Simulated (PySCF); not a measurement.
**A single-point calculation**

[Gd(CN)2]+ (singlet in the valence; each metal's 4f electrons, 7 of them, lie in its core potential, out of spins and levels). PySCF 2.14.0, RKS B3LYP, Gd lcecp-1-SVP with ECP53, C def2-SVP, N def2-SVP; non-relativistic Hamiltonian with scalar-relativistic core potentials where named; density fitting; no spin-orbit coupling. Purpose: level B3LYP.

```python
mol = gto.M(atom='''
Gd    -0.00000    -0.00000    -0.59062
C      1.86946    -0.00000     0.70122
N      2.87154    -0.00000     1.30169
C     -1.86946     0.00000     0.70122
N     -2.87154     0.00000     1.30169''',
    basis={'Gd': 'lcecp-1-SVP', 'C': 'def2-SVP', 'N': 'def2-SVP'},
    ecp={'Gd': 'lcecp-1-SVP'},
    charge=1, spin=0)
mf = dft.RKS(mol, xc='B3LYP')
mf.grids.atom_grid = (75, 302)  # f atoms: unpruned, at least (60, 302)
mf = mf.density_fit()  # fitting sets: Gd AutoAux, C def2-universal-JKFIT, N def2-universal-JKFIT
mf.conv_tol = 1e-08; mf.max_cycle = 55
mf.kernel(dm0)  # dm0: converged density of the relaxed state
mf.nuc_grad_method().kernel()
```

Run from Python with OMP_NUM_THREADS=2; the lines above give its settings. Where DIIS fails, smearing, a level shift and second-order steps follow.
It took 2.5 s on 2 threads of Intel(R) Xeon(R) 6975P-C (Granite Rapids), on a shared host, from an already converged density.

Question: Where do the frontier levels lie, over both spins?

Answer: HOMO -13.83 eV, LUMO -8.96 eV. The 4f levels lie in the core potential and are missing.

Question: What are the Mulliken charges and spins?

Answer: 
```csv
atom,charge (e),spin (e)
Gd1,1.538,0.000
C2,-0.328,0.000
N3,0.060,0.000
C4,-0.328,0.000
N5,0.060,0.000
```
The spin of the 4f electrons in the core isn't counted.

Question: What forces act on the atoms (eV/Å)?

Answer: 
```
Gd   0.00  0.00 -0.19
C   -0.10  0.00 -0.03
N    0.21  0.00  0.12
C    0.10  0.00 -0.03
N   -0.21  0.00  0.12
```
Forces carry noise of the integration grid, about 0.01 to 0.03 eV/Å.

The geometry was relaxed with PBE0 (Gd lcecp-1-SVP with ECP53, C def2-SVP, N def2-SVP).

An lcecp potential fixes the number of 4f electrons, so in runs with it no electron can move into or out of that shell.
